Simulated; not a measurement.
Consider the formal exchange of groups at the Si–O bond: `O=CO[SiH2]CO` + `O[SiH2]C=S` → `OC[SiH2][SiH2]O` + `O=COC=S`.

Program: an electronic-structure code. Geometries: PBE0-D4/def2-TZVP. ΔE: electronic, gas phase. CCSD(T)/CBS adds triple-zeta CCSD(T) − MP2 to the extrapolated MP2 energy (def2 sets, frozen cores). Functionals use def2-TZVPP. B3LYP here is the variant with VWN-RPA as its local correlation; programs differ in this. Each species was taken in one conformer, which may not be the lowest.

`O=CO[SiH2]CO`:

Z-matrix (Å, degrees):
```
Si
C 1 1.879
O 1 1.704 2 111.1
H 1 1.478 2 110.8 3 -113.5
H 1 1.480 2 112.1 3 121.8
O 2 1.421 1 105.7 3 162.7
H 2 1.096 1 109.2 3 -76.1
H 2 1.099 1 110.0 3 41.7
C 3 1.327 1 119.4 2 60.5
H 6 0.960 2 108.9 1 170.2
O 9 1.199 3 124.7 1 -3.2
H 9 1.100 3 111.3 1 177.0
```

`O[SiH2]C=S`:

```xyz
8

O     0.169   -1.348   -1.062
Si    0.112   -0.676    0.426
C    -0.168    1.175    0.206
S    -0.302    1.802   -1.275
H     0.053   -0.692   -1.764
H     1.386   -0.874    1.165
H    -1.006   -1.229    1.234
H    -0.243    1.841    1.070
```

`OC[SiH2][SiH2]O`:

Cartesian coordinates in Å:
```
O -0.203 -0.714 -2.704
C -0.007 0.129 -1.581
Si 0.188 -0.938 -0.029
Si 0.406 0.443 1.858
O -0.946 1.371 2.101
H -0.294 -0.166 -3.487
H 0.892 0.752 -1.689
H -0.853 0.814 -1.430
H 1.383 -1.817 -0.156
H -1.016 -1.803 0.133
H 1.515 1.417 1.684
H 0.708 -0.397 3.055
H -1.772 0.909 2.244
```

`O=COC=S`:

Cartesian coordinates in Å:
```
O -0.220 0.842 1.534
C -0.372 1.096 0.386
O -0.124 0.249 -0.662
C 0.337 -0.997 -0.383
S 0.657 -2.059 -1.534
H -0.734 2.046 -0.026
H 0.455 -1.177 0.684
```

| level | ΔE (kJ/mol) | difference from CCSD(T)/CBS |
| --- | --- | --- |
| r2SCAN-D4 | 136.3 | -19.6 |
| PBE0-D4 | 129.6 | -26.3 |
| B3LYP-D4 | 143.1 | -12.8 |
| ωB97X-V | 142.7 | -13.2 |
| ωB97M-V | 153.3 | -2.6 |
| B2PLYP | 148.2 | -7.7 |
| PBE | 115.7 | -40.2 |
| B3LYP | 139.0 | -16.9 |
| HF/def2-TZVPP | 164.2 | 8.3 |
| MP2/def2-TZVPP | 159.2 | 3.3 |
| SCS-MP2/def2-TZVPP | 159.1 | 3.2 |
| CCSD/def2-TZVPP | 154.8 | -1.1 |
| CCSD(T)/def2-TZVPP | 151.3 | -4.6 |
| HF/def2-QZVPP | 165.7 | 9.8 |
| SCS-MP2/def2-QZVPP | 162.3 | 6.4 |
| CCSD/CBS(def2) | 159.4 | 3.5 |
| CCSD(T)/CBS | 155.9 | 0 |

Largest T1 diagnostic among the species: 0.018.

The D4 term adds +4.1 kJ/mol with B3LYP and +1.8 kJ/mol with PBE0; it sums over pairs of atoms, weighted by their polarisabilities, and B3LYP, whose exchange is more repulsive, gets the larger term. In def2-TZVPP, CCSD(T) changes the Hartree–Fock value by −12.9 kJ/mol (the triples alone add −3.5 kJ/mol) and MP2 changes it by −5.0 kJ/mol.

CCSD(T)/CBS has its own doubt, a few kJ/mol and more with outer-core shells, so smaller differences from it don't rank the levels.

Wall times of runs on species here (7 to 13 atoms): PBE0-D4/def2-TZVPP single point (4 runs), 2.8 to 3.6 s each; B3LYP-D4/def2-TZVPP single point (4 runs), 3.3 to 6 s each; B97M-V/def2-TZVPP single point (3 runs), 9 to 12 s each; wB97M-V/def2-TZVPP single point (4 runs), 10 to 15 s each; PBE0-D4/def2-TZVP relaxation (4 runs), 26 to 41 s each; CCSD(T)/def2-TZVPP single point (4 runs), 72 s to 5.6 min each. They ran on 2 to 4 threads of Arm Neoverse V1 or Arm Neoverse V2 (where recorded). Some hosts were shared, so the times are rough. The program was a development build.
